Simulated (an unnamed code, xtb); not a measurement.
One start, two levels: C2H9NSi (intended: SMILES C[C@H](N)[SiH3]), bond C1-H6 stretched by 0.9 A.

```xyz
13

C      1.0110    -0.9708     0.2618
C      0.0575     0.2234     0.3103
N     -1.1705    -0.1390     1.0156
Si    -0.3568     0.7809    -1.4367
H      0.5320    -1.8327    -0.2508
H      1.5099    -1.5270     2.1284
H      1.9433    -0.6982    -0.2777
H      0.5580     1.0669     0.8358
H     -1.7690     0.7156     1.0922
H     -0.9208    -0.4000     1.9975
H     -1.0198    -0.3160    -2.1576
H     -1.2550     1.9437    -1.3797
H      0.8801     1.1532    -2.1391
```
Charge 0, spin multiplicity 1.

With GFN2-xTB in xtb 6.7.1 the first stationary point (minimum) lies 75.4 kcal/mol below the start; the intended bonds are there; point group C1.

Q: What does B3LYP (VWN5)-D3(BJ)/def2-TZVP, restricted (unnamed code) give from the same start?

A: The same connectivity: the first stationary point (minimum) lies 78.6 kcal/mol below the start; the intended bonds are there; point group C1.
Bond lengths (Å): C1–C2 1.528, C1–H5 1.092, C1–H6 1.095, C1–H7 1.092, C2–N3 1.472, C2–Si4 1.895, C2–H8 1.103, N3–H9 1.013, N3–H10 1.015, Si4–H11 1.482, Si4–H12 1.486, Si4–H13 1.485; angles (°): C2–C1–H5 110.8, C2–C1–H6 110.6, C2–C1–H7 111.4, H5–C1–H6 107.7, H5–C1–H7 108.6, H6–C1–H7 107.5, C1–C2–N3 109.3, C1–C2–Si4 111.2, C1–C2–H8 107.8, N3–C2–Si4 108.1, N3–C2–H8 112.7, Si4–C2–H8 107.7, C2–N3–H9 111.5, C2–N3–H10 110.8 (the first ones only). B3LYP (VWN5)-D3(BJ): Another start of this set ends 43.5 kcal/mol lower at this level (C[SiH](C)N; Cs). Bonds are judged by distance (1.2 times the sum of covalent radii, 1.32 for bridging hydrogen, 1.5 where pieces are held stiffly; atoms across a flat four-ring of two O, N, S or halogen bridges, and doubly bridged s-block atoms, are not joined).
